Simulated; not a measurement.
```yaml
crystal:
  periodic: [false, false, false]
  atoms:
    - {symbol: Zr, position_ang: [-0.000167, -0.000091, 0.000220]}
    - {symbol: O, position_ang: [0.824316, -0.699778, 1.615467]}
    - {symbol: Si, position_ang: [1.516871, -1.299274, 3.000313]}
    - {symbol: H, position_ang: [2.243101, -2.568940, 2.697105]}
    - {symbol: H, position_ang: [0.459472, -1.574309, 4.018599]}
    - {symbol: H, position_ang: [2.483197, -0.304398, 3.557134]}
    - {symbol: O, position_ang: [1.200855, -0.261347, -1.505635]}
    - {symbol: Si, position_ang: [2.233919, -0.473017, -2.788154]}
    - {symbol: H, position_ang: [2.938576, -1.784987, -2.662140]}
    - {symbol: H, position_ang: [3.247167, 0.624058, -2.810395]}
    - {symbol: H, position_ang: [1.465619, -0.452085, -4.069034]}
    - {symbol: O, position_ang: [-0.355404, 1.897825, 0.223969]}
    - {symbol: Si, position_ang: [-0.659125, 3.520564, 0.400995]}
    - {symbol: H, position_ang: [-1.943874, 3.719872, 1.138140]}
    - {symbol: H, position_ang: [-0.762395, 4.167218, -0.941368]}
    - {symbol: H, position_ang: [0.449179, 4.164905, 1.167705]}
    - {symbol: O, position_ang: [-1.670372, -0.936976, -0.332986]}
    - {symbol: Si, position_ang: [-3.091641, -1.748376, -0.613075]}
    - {symbol: H, position_ang: [-4.180030, -1.175101, 0.234408]}
    - {symbol: H, position_ang: [-2.924842, -3.194518, -0.279123]}
    - {symbol: H, position_ang: [-3.474411, -1.621256, -2.052155]}
basis:
  gaussian: {orbitals: def2-TZVP, initial_orbitals: start.molden}
total_charge: 1
magnetization: {spin_polarized: true, initial_magnetization: 1}
hamiltonian: {xc: {name: wB97X-V}}
scf: {omitted_lower_state_checks: [starts]}
output: {orbitals: {seedname: orbitals}}
```

The file start.molden holds the orbitals of an earlier run on this structure, at another level or in another basis.

```sh
$ dft run in.yaml --threads 4 --pin off --events-out ev --progress --plain --max-ram 6963MiB
```

Problem. Does this run fit into the memory that it is given?

Solution. No. It has 384 basis functions, and the program plans for 8 GiB where 7 GiB are given.

Time and hardware: the wB97X-V/def2-TZVP single point behind this (21 atoms in its input) lasted 6.5 s of wall time on 4 threads of Arm Neoverse V2. The host was shared with other jobs. The program was a development build.
